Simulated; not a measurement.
One change: `C[Si](N)(N)N` becomes `N[Si](N)(N)N`.

PBE0-D4/def2-TZVP geometries, multiplicity 1. Each molecule was computed in one conformer, which needn't be the lowest.

| property | `C[Si](N)(N)N` |
| --- | --- |
| LUMO energy (PBE0/def2-TZVPP) / eV | 0.86 |
| HOMO energy (PBE/def2-TZVPP) / eV | -5.25 |
| HOMO–LUMO gap (PBE0/def2-TZVPP) / eV | 7.56 |
| HOMO–LUMO gap (PBE/def2-TZVPP) / eV | 5.32 |
| size of the dipole moment (PBE/def2-TZVPP) / D | 0.76 |
| size of the dipole moment (ωB97M-V/def2-TZVPP) / D | 0.81 |

Task: What does the change do to each property? (An estimate is asked.)

Result: the program gave:
```json
{"property": "LUMO energy (PBE0/def2-TZVPP) / eV", "`N[Si](N)(N)N`": "0.84", "shift": "-0.02"}
{"property": "HOMO energy (PBE/def2-TZVPP) / eV", "`N[Si](N)(N)N`": "-5.23", "shift": "0.02"}
{"property": "HOMO–LUMO gap (PBE0/def2-TZVPP) / eV", "`N[Si](N)(N)N`": "7.53", "shift": "-0.03"}
{"property": "HOMO–LUMO gap (PBE/def2-TZVPP) / eV", "`N[Si](N)(N)N`": "5.26", "shift": "-0.06"}
{"property": "size of the dipole moment (PBE/def2-TZVPP) / D", "`N[Si](N)(N)N`": "0.00", "shift": "-0.76"}
{"property": "size of the dipole moment (ωB97M-V/def2-TZVPP) / D", "`N[Si](N)(N)N`": "0.00", "shift": "-0.81"}
```

The zero-point energy changes by -27.4 kJ/mol with -3 modes.

Positive LUMOs are unbound, so they and the gaps depend on the basis.

Wall times of runs on species here (13 to 14 atoms): PBE0-D4/def2-TZVPP single point (2 runs), 2.9 to 3.3 s each; B97M-V/def2-TZVPP single point (2 runs), 7.5 to 10 s each; PBE0-D4/def2-TZVP relaxation (2 runs), 25 to 28 s each; PBE0-D4/def2-TZVP vibrational analysis (2 runs), 2.9 to 3.1 min each. They ran on 4 threads of Arm Neoverse V1 or Intel Xeon at 2.8 GHz. The hosts were shared, and the program was a development build.
